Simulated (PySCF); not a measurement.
CsF, triplet, at the geometry of the source list (a higher spin typed on purpose: for a closed-shell molecule this is an excited state) (core potentials on Cs).

Here is a job for PySCF.
```python
from pyscf import gto, scf, dft

mol = gto.M(
    atom='''
Cs   -0.62190000   -0.51290000   -0.84010000
F     0.62190000    0.51290000    0.84010000
''',
    basis='def2-tzvpp',
    ecp={'Cs': 'def2-tzvpp'},
    spin=2,
    verbose=4,
)

mf = dft.UKS(mol)
mf.xc = 'r2scan'
mf = mf.density_fit(auxbasis='def2-universal-jkfit')
mf.kernel()
```

Q: What does this run give for the HOMO energy, nuclear repulsion energy?

A: 
The HOMO energy comes out as -2.29 eV and the nuclear repulsion energy is 18.4074 Eh.

These values belong to the state on which the SCF converged, which isn't shown to be the lowest.
